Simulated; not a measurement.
Values are calculated unless marked as measured or tabulated.
Species: Cm III. Configuration: [Xe] 4f14 5d10 5f8 6s1 6p6 6d1 (not the ground configuration).

Code: a radial shooting solver on a logarithmic mesh with Libxc functionals. Model: scalar-relativistic Kohn-Sham, RPBE, spin-polarised, spherical densities, finite nucleus; open shells are filled with parallel spins first (spin-orbit coupling, left out, can overturn this in heavy ions); Fermi nuclear charge, rms radius 5.8153 fm.

Energy parts (hartree):
total: -31197.7986
kinetic: 37331.1746
electron-nucleus: -79505.5641
Hartree: 11487.1256
exchange-correlation: -510.5347

Orbitals (lengths in bohr, moments of r in powers of bohr; r(90%) holds 90 % of the orbital's charge):
orbital  occ.  eigenvalue (hartree)      <r>  r(90%)
1s up       1             -4730.349  0.01280  0.0238
1s down     1             -4730.346  0.01280  0.0238
2s up       1             -899.7480  0.05371  0.0841
2s down     1             -899.7450  0.05371  0.0841
2p up       3             -736.3857  0.05065  0.0830
2p down     3             -736.3829  0.05065  0.0830
3s up       1             -230.7456   0.1387   0.204
3s down     1             -230.7181   0.1387   0.204
3p up       3             -185.8363   0.1439   0.215
3p down     3             -185.8074   0.1439   0.215
3d up       5             -149.2979   0.1312   0.203
3d down     5             -149.2748   0.1312   0.203
4s up       1             -60.69489   0.2989   0.427
4s down     1             -60.67574   0.2989   0.427
4p up       3             -46.04236   0.3237   0.467
4p down     3             -46.02597   0.3237   0.467
4d up       5             -32.14548   0.3351   0.495
4d down     5             -32.12712   0.3350   0.495
4f up       7             -17.74323   0.3275   0.505
4f down     7             -17.71535   0.3274   0.504
5s up       1             -14.21285   0.6145   0.866
5s down     1             -14.12652   0.6130   0.863
5p up       3              -9.60302   0.6940   0.986
5p down     3              -9.49082   0.6915   0.982
5d up       5              -4.97591   0.8075    1.17
5d down     5              -4.83526   0.8035    1.17
6s up       1              -2.61878    1.344    1.91
6s down     0              -2.45164    1.356    1.93
6p up       3              -1.51092    1.660    2.39
6p down     3              -1.37779    1.697    2.45
5f up       7              -0.80191    1.217    1.94
5f down     1              -0.64409    1.253    2.04
6d up       1              -0.55983    2.552    3.86
6d down     0              -0.49114    2.701    4.08

The highest occupied level is 6d up at -15.234 eV. The configuration is held as typed, so some empty levels lie below it. Spin moment in Bohr magnetons: 8. The spin density at the nucleus is 2149 e/bohr^3 (1s 6, 2s -1, 3s -20, 4s 21, 5s -75, 6s 2218). Summed over all electrons, <r^2> = 58.88 bohr^2, which gives a Langevin (diamagnetic) susceptibility term of -46.6 x 10^-6 cm^3/mol.

Run time: the run behind this took 0.24 s on one thread (processor not recorded).
